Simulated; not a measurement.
Results at the PBE0-D4/def2-TZVP geometry: HOMO energy (PBE/def2-TZVPP) -6.39 eV; HOMO–LUMO gap (B3LYP/def2-TZVPP) 5.51 eV; LUMO energy (ωB97M-V/def2-TZVPP) -0.04 eV.

Each molecule was computed in one conformer, which needn't be the lowest.

Which molecule gave them?
A. `C/N=C\CCl`
B. `[CH2]1[AlH][SnH2]1`
C. `C#CC(N)C=C`
D. `[CH3][InH]/[CH]=C\F`

D. The others give `C#CC(N)C=C`: -5.75, 6.65, 1.96; `C/N=C\CCl`: -5.80, 6.19, 1.59; `[CH2]1[AlH][SnH2]1`: -5.10, 3.65, -0.36.

B3LYP here is the variant with VWN-RPA as its local correlation; programs differ in this.

Wall-clock times of runs on species here: PBE0-D4/def2-TZVP vibrational analysis (2 runs), 3.4 to 3.5 min each. They ran on 2 to 4 threads of Arm Neoverse V1 or Intel Xeon Platinum 8259CL. Shared hosts; development build.
